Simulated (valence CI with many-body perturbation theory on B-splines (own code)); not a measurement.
## E1 transitions of At79+

Level of theory: configuration interaction combined with many-body perturbation theory (CI+MBPT): four valence electrons over a frozen Dirac-Fock core [He], radial functions for each j: 11 s, 11 p, 10 d, 8 f, 5 g, 2 h, with the one-electron correlation potential Σ1 (screened to all orders), the two-electron term Σ2, the three-electron term Σ3, Breit, model QED; selected single and double excitations, second order for the rest, scaled by the run's own slope (own B-spline code, finite nucleus).

No measured spectrum was set against this ion. As an estimate, large intervals hold to a few tenths of a per cent, small ones and those within an open d or f shell to about a per cent. Among the levels kept, up to 1100 cm⁻¹ of a level comes from second order outside the variational space, and about a tenth of that is noise between levels of different J, which matters for small intervals.

Lines 1 to 50 of 600 in falling wavelength, among levels below 170100 × 10³ cm⁻¹, chosen from the strongest by gf and those to the six lowest levels. Wavelengths and rates use the calculated energies. Electric multipoles are in the length gauge, E1 and E2 with the static RPA response of the core. Weak lines are less certain than strong ones. Lines between different terms over intervals too small for the method are left out, as are lines whose strength nearly cancels. The highest levels of a list are the least certain.

Levels are named by their leading jj configuration (3d3/2^4 stands for four electrons in 3d with j = 3/2), which in mixed levels can hold well under half, so a name can repeat and another be missing. Letters in brackets count levels of one name in rising energy.

```csv
λ vac (nm),Upper,Lower,A (s⁻¹),S (a.u.)
24.13,(2s 2p1/2^2 4f7/2) J=3,(2s 2p1/2^2 4d5/2) J=2,2.29e+09,1.11e-01
21.89,(2s 2p1/2^2 4f7/2) J=4,(2s 2p1/2^2 4d5/2) J=3,3.22e+09,1.50e-01
21.66,(2s^2 2p1/2 4f7/2) J=4,(2s^2 2p1/2 4d5/2) J=3,3.31e+09,1.49e-01
21.16,(2s^2 2p1/2 4f7/2) J=3,(2s^2 2p1/2 4d5/2) J=2,3.38e+09,1.11e-01
12.53,(2s^2 2p1/2 4f5/2) J=2,(2s^2 2p1/2 4d3/2) J=1,1.34e+10,6.51e-02
11.89,(2s 2p1/2^2 4f5/2) J=3,(2s 2p1/2^2 4d3/2) J=2,1.86e+10,1.08e-01
11.62,(2s 2p1/2^2 4f5/2) J=2,(2s 2p1/2^2 4d3/2) J=1,1.80e+10,6.96e-02
11.30,(2s^2 2p1/2 4f5/2) J=3,(2s^2 2p1/2 4d3/2) J=2,2.17e+10,1.08e-01
10.35,(2s^2 2p1/2 4d5/2) J=2,(2s^2 2p1/2 4p3/2) J=1,3.83e+10,1.05e-01
10.30,(2s 2p1/2^2 4d5/2) J=3,(2s 2p1/2^2 4p3/2) J=2,4.85e+10,1.83e-01
10.08,(2s^2 2p1/2 4d5/2) J=3,(2s^2 2p1/2 4p3/2) J=2,5.10e+10,1.81e-01
9.964,(2s 2p1/2^2 4d5/2) J=2,(2s 2p1/2^2 4p3/2) J=1,4.87e+10,1.19e-01
8.661,(2s 2p3/2^2 3p1/2) J=2 [a],(2s 2p3/2^2 3s) J=3,1.56e+10,2.49e-02
8.628,(2s 2p3/2^2 3p1/2) J=3,(2s 2p3/2^2 3s) J=3,9.23e+09,2.05e-02
7.676,(2p1/2 2p3/2^2 3p1/2) J=2 [b],(2p1/2 2p3/2^2 3s) J=3,1.77e+10,1.98e-02
7.276,(2s 2p1/2 2p3/2 3p1/2) J=2 [b],(2s 2p1/2 2p3/2 3s) J=3,2.28e+10,2.17e-02
4.646,(2p1/2^2 2p3/2 3d5/2) J=2,(2p1/2^2 2p3/2 3p3/2) J=2,4.48e+10,1.11e-02
4.435,(2s 2p1/2 2p3/2 3d5/2) J=5,(2s 2p1/2 2p3/2 3p3/2) J=4,1.17e+11,5.53e-02
4.351,(2s 2p1/2 2p3/2 3d5/2) J=4 [b],(2s 2p1/2 2p3/2 3p3/2) J=3 [b],1.01e+11,3.71e-02
4.351,(2s^2 2p3/2 3d5/2) J=4,(2s^2 2p3/2 3p3/2) J=3,3.93e+10,1.44e-02
4.350,(2p1/2^2 2p3/2 3d5/2) J=3,(2p1/2^2 2p3/2 3p3/2) J=2,1.33e+11,3.78e-02
4.342,(2s^2 2p3/2 3d5/2) J=3,(2s^2 2p3/2 3p3/2) J=2,4.07e+10,1.15e-02
4.332,(2s 2p1/2^2 3d5/2) J=3,(2s 2p1/2^2 3p3/2) J=2,1.60e+11,4.51e-02
4.321,(2s 2p1/2 2p3/2 3d5/2) J=2 [d],(2s 2p1/2 2p3/2 3p3/2) J=1 [d],1.01e+11,2.01e-02
4.311,(2p1/2^2 2p3/2 3d5/2) J=4,(2p1/2^2 2p3/2 3p3/2) J=3,1.67e+11,5.95e-02
4.289,(2s 2p1/2 2p3/2 3d5/2) J=2 [c],(2s 2p1/2 2p3/2 3p3/2) J=1 [c],1.12e+11,2.17e-02
4.280,(2s 2p1/2 2p3/2 3d5/2) J=4 [a],(2s 2p1/2 2p3/2 3p3/2) J=3 [a],1.53e+11,5.32e-02
4.259,(2s^2 2p1/2 3d5/2) J=2,(2s^2 2p1/2 3p3/2) J=1,1.16e+11,2.20e-02
4.255,(2s 2p1/2 2p3/2 3d5/2) J=3 [c],(2s 2p1/2 2p3/2 3p3/2) J=2 [c],1.25e+11,3.33e-02
4.252,(2s 2p1/2 2p3/2 3d5/2) J=3 [d],(2s 2p1/2 2p3/2 3p3/2) J=2 [d],1.33e+11,3.54e-02
4.210,(2s 2p1/2 2p3/2 3d5/2) J=3 [a],(2s 2p1/2 2p3/2 3p3/2) J=2 [a],1.09e+11,2.82e-02
4.208,(2s 2p1/2 2p3/2 3d5/2) J=3 [b],(2s^2 2p3/2 3d5/2) J=3,4.67e+10,1.20e-02
4.203,(2s 2p1/2 2p3/2 3d5/2) J=4 [c],(2s 2p1/2 2p3/2 3p3/2) J=3 [c],1.64e+11,5.41e-02
4.183,(2s 2p1/2 2p3/2^2) J=2 [a],(2s^2 2p3/2^2) J=2,3.79e+09,6.85e-04
4.165,(2s^2 2p1/2 3d5/2) J=3,(2s^2 2p1/2 3p3/2) J=2,1.65e+11,4.12e-02
4.145,(2s 2p1/2 2p3/2 3p3/2) J=3 [b],(2s^2 2p3/2 3p3/2) J=2,9.35e+10,2.30e-02
4.144,(2s 2p1/2 2p3/2 3d5/2) J=3 [b],(2s 2p1/2 2p3/2 3p3/2) J=2 [b],9.21e+10,2.26e-02
4.123,(2s 2p1/2^2 3d5/2) J=2,(2s 2p1/2^2 3p3/2) J=1,1.61e+11,2.79e-02
4.100,(2p1/2^2 2p3/2 3d5/2) J=2,(2p1/2^2 2p3/2 3p3/2) J=1,1.19e+11,2.03e-02
4.086,(2s 2p1/2 2p3/2 3d5/2) J=5,(2s^2 2p3/2 3d5/2) J=4,4.00e+10,1.48e-02
4.026,(2s 2p1/2 2p3/2 3d5/2) J=2 [a],(2s 2p1/2 2p3/2 3p3/2) J=1 [a],1.12e+11,1.81e-02
4.017,(2s^2 2p3/2 3d5/2) J=2,(2s^2 2p3/2 3p3/2) J=1,6.68e+10,1.07e-02
4.015,(2s 2p1/2 2p3/2 3p3/2) J=4,(2s^2 2p3/2 3p3/2) J=3,1.53e+11,4.39e-02
3.901,(2s 2p1/2 2p3/2 3p3/2) J=2 [b],(2s^2 2p3/2 3p3/2) J=1,6.12e+10,8.97e-03
3.680,(2s 2p1/2 2p3/2 3d5/2) J=4 [b],(2s^2 2p3/2 3d5/2) J=4,4.01e+10,8.89e-03
3.668,(2p1/2^2 2p3/2 3d5/2) J=1,(2p1/2^2 2p3/2 3p3/2) J=1,1.20e+11,8.74e-03
3.616,(2s 2p1/2^2 4d3/2) J=2,(2s^2 2p1/2 4d3/2) J=1,1.24e+11,1.44e-02
3.616,(2s 2p1/2 2p3/2^2) J=3,(2s^2 2p3/2^2) J=2,2.10e+10,3.44e-03
3.593,(2s^2 2p3/2 3d5/2) J=1,(2s^2 2p3/2 3p3/2) J=1,1.23e+11,8.43e-03
3.544,(2s 2p1/2^2 4p3/2) J=2,(2s^2 2p1/2 4p3/2) J=1,2.10e+11,2.30e-02
```

Timing: the calculation behind this took 1.8 min (wall time) on one thread of Arm Neoverse V1. The host was shared, so the time is rough.
